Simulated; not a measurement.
Species: Hs II. Configuration: [Rn] 5f14 6d4.75 7s2 7p0.25 (fractional occupations, a model configuration). Method: Dirac Kohn-Sham, RPBE, spin-unpolarised, spherical densities, finite nucleus; open shells fill j = l - 1/2 first; Fermi nuclear charge, rms radius 5.97 fm (estimated from 0.836 A^(1/3) + 0.57 fm); computed with a radial shooting solver on a logarithmic mesh with Libxc functionals.

Normalised radial functions P(r) = r R(r) (large component), r in bohr:

r	6d3/2
0.002362	0.0004
0.003279	0.0008
0.004515	0.0016
0.006268	0.0034
0.008701	0.0072
0.01198	0.0145
0.01663	0.0291
0.02309	0.0556
0.0318	0.0967
0.04415	0.1505
0.06128	0.1906
0.08439	0.1643
0.1172	0.0210
0.1613	-0.1832
0.224	-0.2516
0.3109	-0.0070
0.4282	0.3314
0.5944	0.3124
0.8251	-0.1659
1.136	-0.6574
1.577	-0.8173
2.19	-0.6420
3.015	-0.3583
4.186	-0.1337
5.765	-0.0327
8.002	-0.0039
11.11	-0.0002

6d3/2: eigenvalue -15.409 eV, 3 radial nodes at r = 0.121, 0.313, 0.750 bohr, <r> = 1.88 bohr, 90 % of the charge inside 2.86 bohr.

Timing: the calculation behind this needed 0.31 s of wall time on one thread (processor not recorded).
